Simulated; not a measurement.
Values are calculated unless marked as measured or tabulated.
Q: Ionisation of neutral neptunium, [Rn] 5f4 6d1 7s2, to Np+, [Rn] 5f4 6d1 7s1, under several functionals. Scalar-relativistic Kohn-Sham, spin-polarised, spherical densities, point nucleus; open shells are filled with parallel spins first (spin-orbit coupling, left out, can overturn this in heavy ions); a radial shooting solver on a logarithmic mesh with Libxc functionals. Known Delta-SCF values: AM05 6.059 eV; LDA (Slater exchange, Perdew-Wang correlation) 6.434 eV; PBEsol 6.103 eV. What does PBE give, and what is its highest occupied eigenvalue?

A: 6.121 eV by Delta-SCF; the 6d eigenvalue is -2.648 eV. NIST: 6.266 eV (measured).

Timing: 20 timed runs behind this took 0.29 to 0.39 s of wall time each (median 0.31 s), on one thread (processor not recorded).
